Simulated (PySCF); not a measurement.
PySCF job for AlH2Br, SMILES [AlH2][Br], ωB97X/def2-TZVPD. The structure is a stationary point at B3LYP-D3(BJ)/def2-TZVP.

```python
import numpy as np
from pyscf import gto, scf, dft, lo
from pyscf.data import radii
from pyscf.prop.polarizability import rks as pol

mol = gto.M(
    atom='''
    Al    0.00000000    0.00000000    1.55782740
    H     0.00000000    1.39098865    2.28464780
    H     0.00000000   -1.39098865    2.28464780
    Br    0.00000000    0.00000000   -0.70917291
    ''',
    basis='def2-TZVPD',
    charge=0,
    spin=0,
    symmetry=True,
    max_memory=1600,
    verbose=4,
)
mf = dft.RKS(mol, xc='wb97x').density_fit(auxbasis='def2-universal-jkfit')
mf.grids.level = 3
mf.conv_tol = 1e-10
mf.max_cycle = 100
mf.kernel()
mf.analyze()

# [left out here: the lines that compute and print the populations, bond orders and multipoles]
```

It prints:

```
PySCF version 2.14.0

[INPUT] verbose = 4
[INPUT] num. atoms = 4
[INPUT] num. electrons = 50
[INPUT] charge = 0
[INPUT] spin (= nelec alpha-beta = 2S) = 0
[INPUT] symmetry True subgroup None
[INPUT] Mole.unit = angstrom
[INPUT] Symbol           X                Y                Z      unit          X                Y                Z       unit  Magmom
[INPUT]  1 Al     0.000000000000   0.000000000000   1.557827400000 AA    0.000000000000   0.000000000000   2.943867135343 Bohr   0.0
[INPUT]  2 H      0.000000000000   1.390988650000   2.284647800000 AA    0.000000000000   2.628587590878   4.317358633090 Bohr   0.0
[INPUT]  3 H      0.000000000000  -1.390988650000   2.284647800000 AA    0.000000000000  -2.628587590878   4.317358633090 Bohr   0.0
[INPUT]  4 Br     0.000000000000   0.000000000000  -0.709172910000 AA    0.000000000000   0.000000000000  -1.340142574861 Bohr   0.0

nuclear repulsion = 126.386687996061
point group symmetry = C2v
symmetry origin: [ 0.00000000e+00  0.00000000e+00 -1.88972621e-09]
symmetry axis x: [1. 0. 0.]
symmetry axis y: [0. 1. 0.]
symmetry axis z: [0. 0. 1.]
num. orbitals of irrep A1 = 51
num. orbitals of irrep A2 = 12
num. orbitals of irrep B1 = 25
num. orbitals of irrep B2 = 30
number of shells = 44
number of NR pGTOs = 203
number of NR cGTOs = 118
basis = def2-TZVPD
ecp = {}


[settings echo left out]
init E= -2816.65687608441
HOMO (B2) = -0.336928707357677  LUMO (B1) = -0.0302552265940452  gap/eV = 8.34501
cycle= 1 E= -2817.84126590795  delta_E= -1.18  |g|= 0.32  |ddm|= 1.53
HOMO (B2) = -0.376888817583573  LUMO (B1) = -0.0180988688905028  gap/eV = 9.76317
cycle= 2 E= -2817.86183669729  delta_E= -0.0206  |g|= 0.155  |ddm|= 0.389
HOMO (B2) = -0.389864398015325  LUMO (B1) = 0.00314842821758887  gap/eV = 10.69442
cycle= 3 E= -2817.86603468666  delta_E= -0.0042  |g|= 0.0212  |ddm|= 0.152
HOMO (B2) = -0.390370510521604  LUMO (B1) = 0.00408738028992239  gap/eV = 10.73375
cycle= 4 E= -2817.86621031608  delta_E= -0.000176  |g|= 0.00899  |ddm|= 0.0389
HOMO (B2) = -0.390561320740831  LUMO (B1) = 0.00494318829501772  gap/eV = 10.76223
cycle= 5 E= -2817.8662324333  delta_E= -2.21e-05  |g|= 0.00227  |ddm|= 0.0184
HOMO (B2) = -0.390283311011297  LUMO (B1) = 0.00469949018091853  gap/eV = 10.74803
cycle= 6 E= -2817.8662339698  delta_E= -1.54e-06  |g|= 0.000584  |ddm|= 0.00352
HOMO (B2) = -0.390392271780049  LUMO (B1) = 0.00465853067162492  gap/eV = 10.74988
cycle= 7 E= -2817.86623407482  delta_E= -1.05e-07  |g|= 0.000106  |ddm|= 0.000806
HOMO (B2) = -0.390377203031637  LUMO (B1) = 0.00466963696007383  gap/eV = 10.74977
cycle= 8 E= -2817.86623408196  delta_E= -7.14e-09  |g|= 2.27e-05  |ddm|= 0.000208
HOMO (B2) = -0.390381497262812  LUMO (B1) = 0.00466956028708765  gap/eV = 10.74989
cycle= 9 E= -2817.86623408247  delta_E= -5.16e-10  |g|= 4.36e-06  |ddm|= 7.08e-05
HOMO (B2) = -0.390381837940105  LUMO (B1) = 0.00466929643714487  gap/eV = 10.74989
cycle= 10 E= -2817.86623408248  delta_E= -1.27e-11  |g|= 1.4e-06  |ddm|= 6.69e-06
HOMO (B2) = -0.390381807423045  LUMO (B1) = 0.00466951928260606  gap/eV = 10.74989
Extra cycle  E= -2817.86623408249  delta_E= -3.18e-12  |g|= 6.02e-07  |ddm|= 2.21e-06
converged SCF energy = -2817.86623408249
**** SCF Summaries ****
Total Energy =                       -2817.866234082487154
Nuclear Repulsion Energy =             126.386687996061426
One-electron Energy =                -4172.852752829611745
Two-electron Energy =                 1228.599830751063109
Two-electron Coulomb Energy =         1339.366253307655370
DFT Exchange-Correlation Energy =     -110.766422556592246
HOMO-LUMO gap [eV] =                    10.749894148700616
Wave-function symmetry = A1
occupancy for each irrep:     A1   A2   B1   B2
                              13    1    5    6
**** MO energy ****
MO #1 (A1 #1), energy= -482.621933184183 occ= 2
MO #2 (A1 #2), energy= -62.4999002701931 occ= 2
MO #3 (A1 #3), energy= -56.3149843191265 occ= 2
MO #4 (B1 #1), energy= -56.3139129352724 occ= 2
MO #5 (B2 #1), energy= -56.3134366558545 occ= 2
MO #6 (A1 #4), energy= -56.0764548332681 occ= 2
MO #7 (A1 #5), energy= -8.7789921400744 occ= 2
MO #8 (A1 #6), energy= -6.60727041464202 occ= 2
MO #9 (B1 #2), energy= -6.6037471481781 occ= 2
MO #10 (B2 #2), energy= -6.60228266197028 occ= 2
MO #11 (A1 #7), energy= -4.27421912891356 occ= 2
MO #12 (B1 #3), energy= -2.82899352044248 occ= 2
MO #13 (A1 #8), energy= -2.82230405227111 occ= 2
MO #14 (B2 #3), energy= -2.81891027631759 occ= 2
MO #15 (A1 #9), energy= -2.73279855407973 occ= 2
MO #16 (B1 #4), energy= -2.73196630399902 occ= 2
MO #17 (B2 #4), energy= -2.73084052073694 occ= 2
MO #18 (A2 #1), energy= -2.72805121759832 occ= 2
MO #19 (A1 #10), energy= -2.72795337683886 occ= 2
MO #20 (A1 #11), energy= -0.890751955740154 occ= 2
MO #21 (A1 #12), energy= -0.547291937547739 occ= 2
MO #22 (B2 #5), energy= -0.440142999611147 occ= 2
MO #23 (A1 #13), energy= -0.439776052250101 occ= 2
MO #24 (B1 #5), energy= -0.410243620690949 occ= 2
[...]
MO #64 (B1 #14), energy= 0.589952952733164 occ= 0
MO #65 (A1 #30), energy= 0.602328786488098 occ= 0
MO #66 (B2 #16), energy= 0.63929890529319 occ= 0
MO #67 (A1 #31), energy= 0.685900381433154 occ= 0
MO #68 (A1 #32), energy= 0.712849039113237 occ= 0
MO #69 (B2 #17), energy= 0.728006956059509 occ= 0
MO #70 (A2 #7), energy= 0.858036701438031 occ= 0
MO #71 (B1 #15), energy= 0.88011369238701 occ= 0
MO #72 (B1 #16), energy= 0.918641031183476 occ= 0
MO #73 (A1 #33), energy= 0.924123293746419 occ= 0
MO #74 (B2 #18), energy= 0.929089476013278 occ= 0
MO #75 (A2 #8), energy= 0.952176348862225 occ= 0
MO #76 (A1 #34), energy= 0.976115346295005 occ= 0
MO #77 (B2 #19), energy= 1.00435049529706 occ= 0
MO #78 (A1 #35), energy= 1.01191135438148 occ= 0
MO #79 (B1 #17), energy= 1.02548388808152 occ= 0
MO #80 (B2 #20), energy= 1.02962758153858 occ= 0
MO #81 (A1 #36), energy= 1.11489751288754 occ= 0
MO #82 (A1 #37), energy= 1.20766277900998 occ= 0
MO #83 (A2 #9), energy= 1.61853627146517 occ= 0
MO #84 (A1 #38), energy= 1.62004790583896 occ= 0
MO #85 (B1 #18), energy= 1.62429845569623 occ= 0
MO #86 (B2 #21), energy= 1.62439257550685 occ= 0
MO #87 (B1 #19), energy= 1.64266309726917 occ= 0
MO #88 (A1 #39), energy= 1.64300852640488 occ= 0
MO #89 (B2 #22), energy= 1.64756381771545 occ= 0
MO #90 (A2 #10), energy= 1.68894305259117 occ= 0
MO #91 (A1 #40), energy= 1.69859712205696 occ= 0
MO #92 (B1 #20), energy= 1.79004996111659 occ= 0
MO #93 (B1 #21), energy= 1.82803717398573 occ= 0
MO #94 (B2 #23), energy= 1.8359853669525 occ= 0
MO #95 (A1 #41), energy= 1.88444996837761 occ= 0
MO #96 (B2 #24), energy= 1.89224955231709 occ= 0
MO #97 (A1 #42), energy= 1.92717669318939 occ= 0
MO #98 (A2 #11), energy= 1.95684826379746 occ= 0
MO #99 (B1 #22), energy= 1.96494424497299 occ= 0
MO #100 (B1 #23), energy= 2.10720597402004 occ= 0
MO #101 (A1 #43), energy= 2.18461349431912 occ= 0
MO #102 (B2 #25), energy= 2.21410173390821 occ= 0
MO #103 (A1 #44), energy= 2.29455240712346 occ= 0
MO #104 (B2 #26), energy= 2.35211727143719 occ= 0
MO #105 (B2 #27), energy= 2.45690137968074 occ= 0
MO #106 (A1 #45), energy= 2.60322333911891 occ= 0
MO #107 (A1 #46), energy= 2.91767616127648 occ= 0
MO #108 (B2 #28), energy= 2.99807742634515 occ= 0
MO #109 (A2 #12), energy= 4.25626167903406 occ= 0
MO #110 (A1 #47), energy= 4.26040662048187 occ= 0
MO #111 (B1 #24), energy= 4.27252149035604 occ= 0
MO #112 (B2 #29), energy= 4.30667657359723 occ= 0
MO #113 (A1 #48), energy= 4.32782395277929 occ= 0
MO #114 (A1 #49), energy= 7.49130785500684 occ= 0
MO #115 (A1 #50), energy= 7.71440759216105 occ= 0
MO #116 (B1 #25), energy= 9.26454640901844 occ= 0
MO #117 (B2 #30), energy= 9.49686559334011 occ= 0
MO #118 (A1 #51), energy= 9.58660478803114 occ= 0
 ** Mulliken pop on meta-lowdin orthogonal AOs  **
 ** Mulliken pop  **
pop of  0 Al 1s           1.99998
pop of  0 Al 2s           1.99956
pop of  0 Al 3s           0.94670
pop of  0 Al 4s           0.00725
pop of  0 Al 5s           0.00015
pop of  0 Al 6s           0.00009
pop of  0 Al 2px          1.99979
pop of  0 Al 2py          1.99985
pop of  0 Al 2pz          1.99981
pop of  0 Al 3px          0.11626
pop of  0 Al 3py          0.78835
pop of  0 Al 3pz          0.46753
pop of  0 Al 4px          0.00062
pop of  0 Al 4py          0.01121
pop of  0 Al 4pz          0.01139
pop of  0 Al 5px          0.00014
pop of  0 Al 5py          0.00106
pop of  0 Al 5pz          0.00106
pop of  0 Al 6px          0.00004
pop of  0 Al 6py          0.00027
pop of  0 Al 6pz          0.00021
pop of  0 Al 3dxy         0.00000
pop of  0 Al 3dyz         0.01029
pop of  0 Al 3dz^2        0.00647
pop of  0 Al 3dxz         0.00699
pop of  0 Al 3dx2-y2      0.00354
pop of  0 Al 4dxy         0.00000
pop of  0 Al 4dyz         0.00070
pop of  0 Al 4dz^2        0.00078
pop of  0 Al 4dxz         0.00000
pop of  0 Al 4dx2-y2      0.00033
pop of  0 Al 5dxy         0.00000
pop of  0 Al 5dyz         0.00154
pop of  0 Al 5dz^2        0.00098
pop of  0 Al 5dxz         0.00017
pop of  0 Al 5dx2-y2      0.00073
pop of  0 Al 4f-3         0.00023
pop of  0 Al 4f-2         0.00000
pop of  0 Al 4f-1         0.00073
pop of  0 Al 4f+0         0.00112
pop of  0 Al 4f+1         0.00068
pop of  0 Al 4f+2         0.00021
pop of  0 Al 4f+3         0.00000
pop of  1 H 1s            1.13826
pop of  1 H 2s            0.00115
pop of  1 H 3s            0.00095
pop of  1 H 2px           0.00010
pop of  1 H 2py           0.00326
pop of  1 H 2pz           0.00123
pop of  1 H 3px           0.00012
pop of  1 H 3py           0.00067
pop of  1 H 3pz           0.00109
pop of  2 H 1s            1.13826
pop of  2 H 2s            0.00115
pop of  2 H 3s            0.00095
pop of  2 H 2px           0.00010
pop of  2 H 2py           0.00326
pop of  2 H 2pz           0.00123
pop of  2 H 3px           0.00012
pop of  2 H 3py           0.00067
pop of  2 H 3pz           0.00109
pop of  3 Br 1s           1.99997
pop of  3 Br 2s           1.99928
pop of  3 Br 3s           1.99886
pop of  3 Br 4s           1.87436
pop of  3 Br 5s           0.00178
pop of  3 Br 6s           0.00212
pop of  3 Br 7s           0.00089
pop of  3 Br 2px          1.99998
pop of  3 Br 2py          1.99998
pop of  3 Br 2pz          1.99998
pop of  3 Br 3px          1.99977
pop of  3 Br 3py          1.99979
pop of  3 Br 3pz          1.99973
pop of  3 Br 4px          1.86951
pop of  3 Br 4py          1.93271
pop of  3 Br 4pz          1.61329
pop of  3 Br 5px          0.00018
pop of  3 Br 5py          0.00332
pop of  3 Br 5pz          0.00159
pop of  3 Br 6px          0.00030
pop of  3 Br 6py          0.00051
pop of  3 Br 6pz          0.00071
pop of  3 Br 7px          0.00040
pop of  3 Br 7py          0.00035
pop of  3 Br 7pz          0.00040
pop of  3 Br 3dxy         1.99993
pop of  3 Br 3dyz         1.99992
pop of  3 Br 3dz^2        1.99990
pop of  3 Br 3dxz         1.99992
pop of  3 Br 3dx2-y2      1.99993
pop of  3 Br 4dxy         0.00006
pop of  3 Br 4dyz         0.00240
pop of  3 Br 4dz^2        0.00982
pop of  3 Br 4dxz         0.00398
pop of  3 Br 4dx2-y2      0.00009
pop of  3 Br 5dxy         0.00000
pop of  3 Br 5dyz         0.00055
pop of  3 Br 5dz^2        0.00072
pop of  3 Br 5dxz         0.00033
pop of  3 Br 5dx2-y2      0.00002
pop of  3 Br 6dxy         0.00000
pop of  3 Br 6dyz         0.00021
pop of  3 Br 6dz^2        0.00005
pop of  3 Br 6dxz         0.00003
pop of  3 Br 6dx2-y2      0.00002
pop of  3 Br 7dxy         0.00000
pop of  3 Br 7dyz         0.00010
pop of  3 Br 7dz^2        0.00001
pop of  3 Br 7dxz         0.00010
pop of  3 Br 7dx2-y2      0.00000
pop of  3 Br 4f-3         0.00000
pop of  3 Br 4f-2         0.00000
pop of  3 Br 4f-1         0.00032
pop of  3 Br 4f+0         0.00097
pop of  3 Br 4f+1         0.00037
pop of  3 Br 4f+2         0.00001
pop of  3 Br 4f+3         0.00000
 [note: PySCF takes these on meta-Lowdin orbitals]
 ** Mulliken atomic charges  **
charge of    0Al =      0.61321
charge of    1H =     -0.14683
charge of    2H =     -0.14683
charge of    3Br =     -0.31956
Dipole moment(X, Y, Z, Debye):  0.00000, -0.00000,  1.34934
Mulliken charges [ 0.4797 -0.1301 -0.1301 -0.2194] spin [0. 0. 0. 0.]
lowdin charges [ 0.1489 -0.1559 -0.1559  0.1629] spin [0. 0. 0. 0.]
meta_lowdin charges [ 0.6132 -0.1468 -0.1468 -0.3196] spin [0. 0. 0. 0.]
IAO charges [ 0.7462 -0.2159 -0.2159 -0.3144] spin [0. 0. 0. 0.]
bond order Al1-H2: Mayer 0.944, Wiberg (Lowdin) 0.934
bond order Al1-H3: Mayer 0.944, Wiberg (Lowdin) 0.934
bond order H2-H3: Mayer 0.013, Wiberg (Lowdin) 0.119
bond order Al1-Br4: Mayer 1.147, Wiberg (Lowdin) 2.148
bond order H2-Br4: Mayer 0.020, Wiberg (Lowdin) 0.180
bond order H3-Br4: Mayer 0.020, Wiberg (Lowdin) 0.180
dipole / D [ 0.     -0.      1.3493] traceless quadrupole (Buckingham) / D A [[ 4.33    0.      0.    ]
 [ 0.     -4.4618  0.    ]
 [ 0.      0.      0.1319]]
ESP charges [ 0.7519 -0.2317 -0.2317 -0.2885]
Isotropic polarizability 50.280222003
Polarizability anisotropy 16.2282028925
```

The run converged.

Cost: about 12 core-seconds (a rough figure).
